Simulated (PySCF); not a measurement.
Two species compared at the same levels of theory.

First species: C7H13ClOSi.
SMILES: `C=C(C)/C(=C/O[SiH3])[C@@H](C)Cl`

Second species: C5H15NSi2.
SMILES: `C=CN([SiH2][SiH3])C(C)C`

Levels: PBE0/pcSseg-1 for dipole moment, HOMO energy, LUMO energy and HOMO–LUMO gap; GFN2-xTB for rotational constant A and rotational constant C. Geometries: GFN2-xTB. All species are isolated and taken at one optimised geometry, non-relativistic unless stated. Electronic properties by PySCF.

Dipoles, sizes and rotational constants follow the conformer. The torsions of the flexible species, by atom-mapped SMILES:
- `[CH2:1]=[C:2]([CH3:3])/[C:4](=[CH:5]/[O:6][SiH3:7])[C@@H:8]([CH3:9])[Cl:10]`: C1–C2–C4–C5 148°, C4–C5–O6–Si7 175°, C2–C4–C8–C9 -46°
- `[CH2:1]=[CH:2][N:3]([SiH2:4][SiH3:5])[CH:6]([CH3:7])[CH3:8]`: C1–C2–N3–Si4 -6°, C2–N3–Si4–Si5 -65°, C2–N3–C6–C7 -61°

```json
{"property": "dipole moment", "column X": "3.21 D", "column Y": "1.67 D"}
{"property": "HOMO energy", "column X": "-6.36 eV", "column Y": "-5.84 eV"}
{"property": "LUMO energy", "column X": "-0.66 eV", "column Y": "-0.06 eV"}
{"property": "HOMO–LUMO gap", "column X": "5.70 eV", "column Y": "5.78 eV"}
{"property": "rotational constant A", "column X": "1.160 GHz", "column Y": "1.978 GHz"}
{"property": "rotational constant C", "column X": "0.468 GHz", "column Y": "0.765 GHz"}
```

**Question.** Which column belongs to which species?

**Answer.** Column X is the first species and column Y the second. The first has 23 atoms and 94 electrons, the second 23 and 80.

**Question.** How does each property change from the first species to the second?

**Answer.** dipole moment -1.54 D; HOMO energy +0.52 eV; LUMO energy +0.60 eV; HOMO–LUMO gap +0.08 eV; rotational constant A +0.818 GHz; rotational constant C +0.297 GHz.

On the first: A dipole of 3.21 D is allowed in C1, and pure rotational transitions are dipole-allowed. In atomic units the dipole is 1.26 e·bohr (1 au = 2.5417 D).

On the second: A dipole of 1.67 D is allowed in C1, and pure rotational transitions are dipole-allowed. In atomic units the dipole is 0.66 e·bohr (1 au = 2.5417 D). GFN2-xTB frequencies show an imaginary mode (39i cm⁻¹), so this geometry is no minimum at that level.

Of two timed runs behind this (PBE0/pcSseg-1 NMR shielding; inputs of 23 atoms), the shorter needed 83 s of wall time and the longer 2 min, on one thread of Arm Neoverse N1. The hosts were shared with other jobs.
